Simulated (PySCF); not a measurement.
Constitutional and geometric isomers with formula C2H5NSi. Isolated molecules, 0 K electronic values unless said otherwise. One relaxed conformer stands for each flexible species; it need not be the lowest. Strings in code marks are SMILES.

Quantity: electronic energy of isomers of C2H5NSi relative to `N#CC[SiH3]`, in kcal/mol.

Case: `NC#C[SiH3]`. Geometry of `NC#C[SiH3]` (neutral, multiplicity 1, Å):

```xyz
9

N     -2.4113    -0.3379    -0.1587
C     -1.0875    -0.1551    -0.0734
C      0.1177    -0.0319    -0.0273
Si     1.9136     0.1567     0.0449
H     -2.9287     0.3543    -0.6798
H     -2.8795    -0.6379     0.6835
H      2.6063    -0.8950    -0.7365
H      2.2998     1.4773    -0.5044
H      2.3695     0.0695     1.4518
```

Task: Predict the electronic energy of isomers of C2H5NSi relative to `N#CC[SiH3]` from PBE-D3(BJ)/def2-TZVP // B3LYP-D3(BJ)/def2-TZVP (PySCF).

Result: 27.3 kcal/mol.
